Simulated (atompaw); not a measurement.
**Logarithmic derivatives: U, PAW (atompaw)**

- Element: uranium
- Generator: atompaw 4.2.0.5
- Type: PAW
- Functional: PBEsol
- Relativity: scalar-relativistic
- Frozen core: [Xe] 4f14 5d10
- Valence charge: 14
- Reference configuration: 5f3 6s2 6p6 6d1 7s2 7p0
- Partial waves: 6s (bound): rc 2.30 bohr; 7s (bound): rc 2.60 bohr; 6p (bound): rc 2.50 bohr; 7p (bound, empty): rc 2.80 bohr; 6d (bound): rc 3.00 bohr; 6d channel at 0.35 Ry: rc 3.00 bohr; 5f (bound): rc 3.00 bohr; 5f channel at 0.55 Ry: rc 3.00 bohr
- Local potential: bessel scheme, radius 2.40 bohr
- Core correction: smooth core density matched at 1.90 bohr
- Augmentation charge: besselshape compensation charge, radius 2.30 bohr; PAW radius 3.00 bohr; waves and projectors: custom rrkj vanderbiltortho

The phase is arctan(r·u′/u) with u = r·R(r), unwrapped; energies in Ry, scanned from -6 to 5 Ry. A pole is an energy at which the radial function vanishes at the test radius. The pseudo phase is shifted by a multiple of π to meet the all-electron one at the reference energy, and phase errors are pseudo minus all-electron; the curves can meet again beyond the range given. Levels narrower than the energy grid can be missing from the lists of poles.

Question: For each channel, where are the poles, and over which energies does the pseudopotential scatter like the atom?

Answer:

```csv
channel,radius (bohr),reference energy (Ry),"poles, all-electron","poles, pseudo",unbroken range about the reference energy with phases within 0.05 rad,phase error 1 Ry above the reference energy (rad)
s,3.01,-0.31,"-3.46, 2.52","-3.46, 2.21",below 2.6,-0.010
p,3.01,-0.08,"-1.46, 4.33","-1.46, 3.11",below 1.0,-0.030
d,3.01,-0.17,0.89,0.89,below 3.5,+0.000
f,3.01,-0.25,"-0.13, 3.97",-0.13,below 1.4,+0.001
```

Phases in the p channel:

```tsv
E (Ry)	all-electron	pseudo
-6.00	1.423	1.423
-5.76	1.419	1.419
-5.52	1.415	1.415
-5.28	1.411	1.410
-5.04	1.406	1.405
-4.80	1.400	1.400
-4.56	1.394	1.393
-4.32	1.387	1.386
-4.08	1.379	1.378
-3.84	1.370	1.369
-3.60	1.359	1.358
-3.36	1.345	1.344
-3.12	1.328	1.327
-2.88	1.304	1.303
-2.64	1.268	1.267
-2.40	1.205	1.204
-2.16	1.053	1.051
-1.92	0.226	0.222
-1.68	-1.335	-1.335
-1.44	-1.583	-1.583
-1.20	-1.672	-1.672
-0.96	-1.725	-1.725
-0.72	-1.767	-1.767
-0.48	-1.807	-1.807
-0.24	-1.850	-1.850
0.00	-1.902	-1.902
0.24	-1.969	-1.970
0.48	-2.066	-2.068
0.72	-2.218	-2.228
0.96	-2.485	-2.522
1.20	-2.961	-3.071
1.44	-3.570	-3.726
1.68	-4.003	-4.135
1.92	-4.243	-4.350
2.16	-4.380	-4.475
2.40	-4.468	-4.558
2.64	-4.528	-4.620
2.88	-4.573	-4.670
3.12	-4.607	-4.715
3.36	-4.635	-4.760
3.60	-4.658	-4.809
3.84	-4.678	-4.871
4.08	-4.696	-4.962
4.32	-4.712	-5.122
4.56	-4.727	-5.496
4.80	-4.742	-6.414
```

Cost: the atompaw run behind this took 10 s (wall time) on one thread (processor not recorded).
